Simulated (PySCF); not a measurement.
Al2(mu-OH)2(H)4 (Al2H6O2), SMILES [OH][AlH2].[OH][AlH2] (of the two monomers; the molecule is their bridged dimer), neutral, multiplicity 1. Atoms are numbered in the order given.

```xyz
10

Al     0.0000     0.0000     1.4392
Al     0.0000     0.0000    -1.4392
O      0.0000    -1.1900     0.0000
H      0.0000    -2.1491     0.0000
H      1.3870     0.0000     2.2158
H     -1.3870     0.0000     2.2158
O      0.0000     1.1900     0.0000
H      0.0000     2.1491     0.0000
H      1.3870     0.0000    -2.2158
H     -1.3870     0.0000    -2.2158
```

The structure is a stationary point at PBE0-D3(BJ)/def2-SVP. A frequency run showed that this geometry is not a minimum. The isomer is the one that the SMILES or the coordinates give; other isomers of the formula were not compared.

Method: ωB97X/def2-TZVP run with PySCF.

ESP charges are fitted to the potential on shells at 1.4 to 2.0 van der Waals radii. Atomic charges (e):

```tsv
atom	IAO	ESP fit	meta-Löwdin
Al1	___	0.71	0.72
Al2	___	0.71	0.72
O3	___	-0.64	-0.73
H4	___	0.46	0.37
H5	___	-0.27	-0.18
H6	___	-0.27	-0.18
O7	___	-0.64	-0.73
H8	___	0.46	0.37
H9	___	-0.27	-0.18
H10	___	-0.27	-0.18
```

**Question.** Fill in the missing entries. (Estimate from the structure and the level; the computed values follow.)

**Answer.** 
- Al1, IAO: 0.89
- Al2, IAO: 0.89
- O3, IAO: -0.78
- H4, IAO: 0.39
- H5, IAO: -0.24
- H6, IAO: -0.24
- O7, IAO: -0.78
- H8, IAO: 0.39
- H9, IAO: -0.24
- H10, IAO: -0.24
